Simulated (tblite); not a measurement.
C4H7AlBrCl.
Atom-mapped SMILES: `[CH2:1]=[CH:2][C@H:3]([CH3:4])[Al:5]([Cl:6])[Br:7]` (hydrogens: H8, H9 on C1; H10 on C2; H11 on C3; H12, H13, H14 on C4)

Computed with GFN2-xTB (tblite), gas phase: L-BFGS steps from a force-field or distance-geometry start until the largest atomic force falls under 0.01 eV/Å.

Step 26: E = -596.6851 eV
```
atom  x, y, z in Å  |  force x, y, z in eV/Å
C1      0.2841    1.8467   -0.9040    0.030   0.023  -0.049
C2     -0.5980    0.9725   -0.4505    0.038   0.037   0.029
C3     -0.2258   -0.4573   -0.1898   -0.007   0.002   0.016
C4     -1.3199   -1.2409    0.5516   -0.039  -0.017   0.017
Al5     1.6279   -0.4209    0.6114    0.073   0.003  -0.030
Cl6     2.1946    0.6034    2.2595   -0.010   0.044   0.024
Br7     3.1609   -1.7195   -0.4406   -0.017  -0.020  -0.006
H8      0.0655    2.8664   -1.1607   -0.095   0.030   0.030
H9      1.3160    1.5342   -1.0837   -0.006  -0.016   0.066
H10    -1.6216    1.2688   -0.2567    0.032  -0.030  -0.040
H11    -0.1002   -0.9249   -1.1818   -0.008  -0.102  -0.007
H12    -0.9401   -2.2105    0.8732   -0.038  -0.028  -0.035
H13    -2.1852   -1.4108   -0.0878   -0.026   0.031  -0.038
H14    -1.6589   -0.7077    1.4376    0.074   0.042   0.023
```

Step 27: E = -596.6869 eV
```
atom  x, y, z in Å  |  force x, y, z in eV/Å
C1      0.2833    1.8461   -0.9030    0.030   0.048  -0.045
C2     -0.6019    0.9742   -0.4529    0.032   0.023   0.021
C3     -0.2295   -0.4535   -0.1869    0.063  -0.028  -0.004
C4     -1.3189   -1.2433    0.5521   -0.043   0.005   0.016
Al5     1.6279   -0.4150    0.6140    0.058  -0.001  -0.036
Cl6     2.1997    0.6111    2.2603   -0.014   0.033   0.006
Br7     3.1532   -1.7220   -0.4416   -0.026  -0.009   0.005
H8      0.0717    2.8645   -1.1698   -0.108   0.030   0.034
H9      1.3153    1.5298   -1.0665    0.049  -0.020   0.050
H10    -1.6268    1.2696   -0.2734   -0.016  -0.022  -0.022
H11    -0.0984   -0.9223   -1.1787   -0.013  -0.095   0.006
H12    -0.9393   -2.2183    0.8548   -0.032  -0.044  -0.030
H13    -2.1920   -1.3998   -0.0794   -0.034   0.027  -0.053
H14    -1.6448   -0.7216    1.4486    0.054   0.053   0.053
```

Step 28: E = -596.6893 eV
```
atom  x, y, z in Å  |  force x, y, z in eV/Å
C1      0.2825    1.8460   -0.9022    0.023   0.056  -0.024
C2     -0.6052    0.9758   -0.4554    0.021  -0.008   0.002
C3     -0.2320   -0.4503   -0.1836    0.117  -0.054  -0.027
C4     -1.3187   -1.2457    0.5527   -0.030   0.033   0.008
Al5     1.6297   -0.4089    0.6164    0.026   0.003  -0.031
Cl6     2.2042    0.6216    2.2607   -0.018   0.017  -0.018
Br7     3.1440   -1.7259   -0.4434   -0.025  -0.003   0.012
H8      0.0760    2.8628   -1.1787   -0.111   0.028   0.034
H9      1.3151    1.5256   -1.0453    0.103  -0.011   0.028
H10    -1.6326    1.2683   -0.2936   -0.056  -0.015  -0.004
H11    -0.0947   -0.9211   -1.1749   -0.023  -0.080   0.026
H12    -0.9412   -2.2276    0.8331   -0.029  -0.052  -0.026
H13    -2.2015   -1.3852   -0.0697   -0.023   0.032  -0.052
H14    -1.6262   -0.7359    1.4616    0.026   0.052   0.073
```

**Question.** Estimate the geometry and energy of step 29. (The exact step hangs on the optimiser's Hessian estimate; all steps are aligned on step 28, rigid shifts and turns removed.)

**Answer.** E = -596.6923 eV, largest force 0.154 eV/Å
```
atom  x, y, z in Å  |  force x, y, z in eV/Å
C1      0.2813    1.8467   -0.9010    0.015   0.038   0.016
C2     -0.6071    0.9757   -0.4579    0.004  -0.048  -0.029
C3     -0.2316   -0.4492   -0.1803    0.131  -0.065  -0.047
C4     -1.3193   -1.2472    0.5529   -0.002   0.062  -0.004
Al5     1.6346   -0.4035    0.6182   -0.020   0.014  -0.018
Cl6     2.2065    0.6357    2.2599   -0.019  -0.002  -0.045
Br7     3.1343   -1.7321   -0.4469   -0.016   0.000   0.017
H8      0.0761    2.8613   -1.1858   -0.102   0.025   0.030
H9      1.3155    1.5239   -1.0202    0.142   0.013   0.004
H10    -1.6385    1.2629   -0.3166   -0.073  -0.014   0.012
H11    -0.0873   -0.9228   -1.1705   -0.038  -0.061   0.041
H12    -0.9486   -2.2381    0.8091   -0.028  -0.049  -0.022
H13    -2.2141   -1.3657   -0.0584    0.015   0.049  -0.038
H14    -1.6023   -0.7482    1.4753   -0.011   0.037   0.084
```

The energy changes by -0.0030 eV. The first-order estimate −F·Δx gives -0.0041 eV and the mean of the old and new forces, exact on a quadratic surface, -0.0030 eV. The step makes an angle of 77° with the force vector and moves no atom by more than 0.030 Å.

The cost below is that of the whole relaxation. Time: 1.9 s of wall time. Hardware: one thread, Arm Neoverse N1 (aarch64), shared host.
